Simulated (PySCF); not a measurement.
## Static response to an electric field

Species: Al(THF)F3, C4H8AlF3O.
Structure used (PBE0-D3(BJ)/def2-SVP), in Å, numbered top down from 1:
```xyz
17
C4H8AlF3O angstrom
Al     0.190    0.354   -2.184
O      0.435    0.776   -0.340
C      1.258   -0.152    0.406
C      0.279   -1.006    1.221
C     -1.099   -0.367    0.969
C     -0.759    1.012    0.440
H      1.932    0.445    1.036
H      1.856   -0.713   -0.324
H      0.292   -2.051    0.886
H      0.549   -0.985    2.286
H     -1.639   -0.930    0.196
H     -1.726   -0.324    1.870
H     -1.494    1.461   -0.239
H     -0.498    1.728    1.236
F      1.699    0.613   -2.831
F     -1.063    1.392   -2.559
F     -0.241   -1.256   -2.011
```

Level: B3LYP/def2-SVPD (PySCF), static field, nuclei fixed, core orbitals frozen in the response. The polarisability tensor in these axes (au):

```
x   68.74 -2.11 -1.37
y   -2.11 65.31 -2.92
z   -1.37 -2.92 71.44
```

Task: Give the principal values, the mean and the anisotropy Δα = √{½[(α1 − α2)² + (α2 − α3)² + (α1 − α3)²]}.

Result: Principal values 63.06, 69.75 and 72.68 au; mean 68.50 au = 10.15 Å³ = 11.29 × 10⁻⁴⁰ C²·m²/J; Δα = 8.54 au (12 % of the mean).

Task: What is the dipole moment, and where does it point?

Result: (-0.20, -0.24, 6.39) D, 6.40 D in size, pointing from the negative to the positive side. Measured along this direction, the outermost atoms are F15 at the negative end and H10 at the positive end.

Task: Give the principal axes and the span of the nuclei along them.

Result: Largest value along (-0.15, -0.33, 0.93), where the nuclei span 5.47 Å; middle along (0.90, -0.43, -0.01), 3.96 Å; least along (0.40, 0.84, 0.36), 3.58 Å. The response follows the extents in order.

Task: What depolarisation ratio follows for Rayleigh scattering of linearly polarised light, taking the static tensor?

Result: ρ = 3Δα²/(45ᾱ² + 4Δα²) = 219.0/(211124 + 292.0) = 0.00104.

Task: Orientational against electronic polarisability at 400 K (dilute gas, rigid molecules)?

Result: In Gaussian units μ²/3kT = 247.33 Å³ against 10.15 Å³, a ratio of 24.37; the Debye molar polarisation (4π/3)N_A(α + μ²/3kT) is 649.5 cm³/mol, leaving out the vibrational part.

Task: What molar refraction does this α imply?

Result: Lorentz–Lorenz: R = (4π/3)N_A α = 2.5225 cm³/(mol·Å³) × 10.15 Å³ = 25.6 cm³/mol, in the limit of long wavelengths.

Isolated species at its PBE0-D3(BJ)/def2-SVP geometry (one conformer only).

Time and hardware: the TDDFT B3LYP/def2-SVPD run behind this (17 atoms in its input) took 2.5 min (wall time) on one thread of Intel Xeon at 2.7 GHz, with a peak memory of 1 GiB. The host was shared, so the time is rough.
